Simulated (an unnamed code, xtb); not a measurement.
One start, two levels: Ge3H7 (intended: SMILES [GeH3][GeH][GeH3]), torsions set: Ge1-Ge2-Ge3-H8 = 90 deg, H4-Ge1-Ge2-Ge3 = 120 deg.

```xyz
10

Ge     0.1604     1.5860    -1.2322
Ge     0.3185    -0.8505    -0.9739
Ge    -0.5171    -1.4926     1.2480
H      1.4585     2.3236    -1.4867
H     -0.4288     2.3014    -0.0370
H     -0.7271     2.0373    -2.3653
H      1.8685    -0.9426    -0.6606
H     -1.9907    -1.8041     1.3546
H     -0.3052    -0.4453     2.3210
H      0.1631    -2.7131     1.8319
```
Charge 0, spin multiplicity 2.

With GFN2-xTB (xtb) the first stationary point (minimum) lies 0.22 kcal/mol below the start; the intended bonds are there; point group Cs.

### Question
What does PBE0/def2-TZVP, unrestricted (unnamed code) give from the same start?

### Answer
The same connectivity: the first stationary point (minimum) lies 8.39 kcal/mol below the start; the intended bonds are there; point group Cs.
Distances (Å): Ge1–Ge2 2.424, Ge1–H4 1.537, Ge1–H5 1.541, Ge1–H6 1.537, Ge2–Ge3 2.424, Ge2–H7 1.547, Ge3–H8 1.537, Ge3–H9 1.541, Ge3–H10 1.537; angles (°): Ge2–Ge1–H4 109.8, Ge2–Ge1–H5 111.8, Ge2–Ge1–H6 109.2, H4–Ge1–H5 108.5, H4–Ge1–H6 108.9, H5–Ge1–H6 108.6, Ge1–Ge2–Ge3 116.3, Ge1–Ge2–H7 111.2, Ge3–Ge2–H7 111.3, Ge2–Ge3–H8 109.2, Ge2–Ge3–H9 111.8, Ge2–Ge3–H10 109.8, H8–Ge3–H9 108.6, H8–Ge3–H10 108.9 (the first ones only). GFN2-xTB: This xTB method has no spin polarisation; the multiplicity only sets the occupations.
PBE0: <S²> = 0.75. Bonds are judged by distance (1.2 times the sum of covalent radii, 1.32 for bridging hydrogen, 1.5 where pieces are held stiffly; atoms across a flat four-ring of two O, N, S or halogen bridges, and doubly bridged s-block atoms, are not joined).
